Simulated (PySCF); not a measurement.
Isomers of C6H9NO, one GFN2-xTB conformer each. Single-point energies are computed at PBE0/pcSseg-1 (PySCF, gas phase, no added dispersion term), electronic only.

Problem. Rank them by PBE0/pcSseg-1 energy, lowest first (kJ/mol).
A. `[CH:1]#[C:2][C:3](=[O:4])[N:5]([CH3:6])[CH2:7][CH3:8]` with C2–C3–N5–C6 -178°, C3–N5–C7–C8 -90°
B. `[H]/[N:1]=[CH:2]\[C@H:3]1[CH2:4][CH:5]=[CH:6][O:7][CH2:8]1` with N1–C2–C3–C4 125°, C2–C3–C4–C5 77°, C3–C4–C5–C6 16°, C5–C6–O7–C8 11°, C6–O7–C8–C3 -42°
C. `[CH3:1][N:2]([CH:3]=[O:4])[C@H:5]1[C@@H:6]2[CH2:7][C@H:8]12` with C1–N2–C3–O4 4°, C1–N2–C5–C6 -142°
D. `[CH2:1]=[N:2]/[CH:3]=[CH:4]\[CH2:5][C:6]([CH3:7])=[O:8]` with C1–N2–C3–C4 -179°, C3–C4–C5–C6 98°, C4–C5–C6–C7 -88°
E. `[CH3:1][CH2:2][C@:3]([CH3:4])([C:5]#[N:6])[CH:7]=[O:8]` with C1–C2–C3–C4 -62°, C2–C3–C7–O8 -129°
F. `[CH3:1][CH:2]([CH3:3])[c:4]1[cH:5][o:6][cH:7][n:8]1` with C1–C2–C4–C5 119°
G. `[CH3:1][CH2:2][CH2:3][c:4]1[cH:5][cH:6][n:7][o:8]1` with C1–C2–C3–C4 -63°, C2–C3–C4–C5 -70°

Solution. F (0.0), E (53.0), G (100.3), D (105.2), B (106.8), A (152.7), C (167.7).

As drawn, the lowest has an aromatic ring, which the highest lacks; the highest has a three-membered ring, a C=O bond and a C(=O)–N unit, which the lowest lacks. Neighbours about 10 kJ/mol apart or less (CCCc1ccno1 and C=N/C=C\CC(C)=O; C=N/C=C\CC(C)=O and [H]/N=C\[C@H]1CC=COC1) can change places with a better method, another conformer or zero-point energy. GFN2-xTB itself gives, in the same order: 0.0, 169.2, 112.2, 186.3, 141.5, 170.3, 196.5. Both levels put the same isomer lowest; measured from each level's own lowest isomer, the values differ by up to 116.2 kJ/mol (CC[C@](C)(C#N)C=O: 169.2 against 53.0).

Problem. Which frontier levels, dipoles and rotational constants go with these structures?

Solution. 
```json
{"SMILES": "CC(C)c1cocn1", "HOMO (eV, PBE0/pcSseg-1)": "-7.02", "LUMO (eV)": "0.04", "dipole (D)": "1.25", "A, B, C (MHz)": "4497, 1398, 1381"}
{"SMILES": "CC[C@](C)(C#N)C=O", "HOMO (eV, PBE0/pcSseg-1)": "-8.07", "LUMO (eV)": "-1.46", "dipole (D)": "3.83", "A, B, C (MHz)": "2406, 1818, 1386"}
{"SMILES": "CCCc1ccno1", "HOMO (eV, PBE0/pcSseg-1)": "-7.35", "LUMO (eV)": "-0.22", "dipole (D)": "3.33", "A, B, C (MHz)": "4480, 1373, 1297"}
{"SMILES": "C=N/C=C\\CC(C)=O", "HOMO (eV, PBE0/pcSseg-1)": "-6.82", "LUMO (eV)": "-1.57", "dipole (D)": "3.65", "A, B, C (MHz)": "4250, 1185, 1010"}
{"SMILES": "[H]/N=C\\[C@H]1CC=COC1", "HOMO (eV, PBE0/pcSseg-1)": "-6.65", "LUMO (eV)": "0.05", "dipole (D)": "2.84", "A, B, C (MHz)": "3532, 1717, 1480"}
{"SMILES": "C#CC(=O)N(C)CC", "HOMO (eV, PBE0/pcSseg-1)": "-7.13", "LUMO (eV)": "-0.80", "dipole (D)": "4.13", "A, B, C (MHz)": "2529, 1947, 1205"}
{"SMILES": "CN(C=O)[C@H]1[C@@H]2C[C@@H]21", "HOMO (eV, PBE0/pcSseg-1)": "-7.16", "LUMO (eV)": "0.69", "dipole (D)": "3.95", "A, B, C (MHz)": "5156, 1305, 1115"}
```

Run times: 7 timed runs behind this (PBE0/pcSseg-1 NMR shielding; inputs of 17 atoms) took 29 to 67 s of wall time each (median 38 s), on one thread of Arm Neoverse V2 or Intel Xeon at 2.7 GHz (where recorded). Some hosts were shared with other jobs, which can slow a run.
